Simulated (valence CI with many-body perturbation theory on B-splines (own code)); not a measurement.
**Lv12+ in brief**

Level of theory: configuration interaction combined with many-body perturbation theory (CI+MBPT): four valence electrons over a frozen Dirac-Fock core [Rn] 5f14, a basis of 7 s, 7 p, 8 d, 6 f, 4 g, 1 h functions for each j, with the one-electron correlation potential Σ1 (screened to all orders), the two-electron term Σ2, the three-electron term Σ3, Breit, model QED; selected single and double excitations, second order for the rest (own B-spline code, finite nucleus).

No measured spectrum was set against this ion. As an estimate, terms of the open shell hold to 2 to 4 % of their energy, and close levels can change places. Only levels of the ground parity were solved; by the run's estimate the other parity begins above the list, which can be wrong where configurations are misplaced. The start configuration was taken from a lighter ion of the sequence.

Levels are named by their leading jj configuration (3d3/2^4 stands for four electrons in 3d with j = 3/2), which in mixed levels can hold well under half, so a name can repeat and another be missing.

Rates and lifetimes use the calculated energies. Strong lines usually hold to 10 to 20 %, long lifetimes can be off by a factor of two.

(1) What is the ground level?

(2) How well does LS coupling describe the low levels?

(3) What is the ionisation energy?

Answers

(1) (6d3/2^4) J=0, composition 59 % 6d⁴ ³P + 28 % 6d⁴ ⁵D + 12 % 6d⁴ ¹S.

(2) Among the lowest 20 levels the leading LS term, summed over configurations, holds 47 % on average. For single configurations the figures are 47 % in LS and 95 % in jj coupling. Terms mix most in the J = 4 level at 8.017 eV, where the leading one holds 29 %.

(3) 205.76 eV.

Time and hardware: the run behind this took 2.7 min on one thread of Arm Neoverse N1. The host was shared with other jobs.
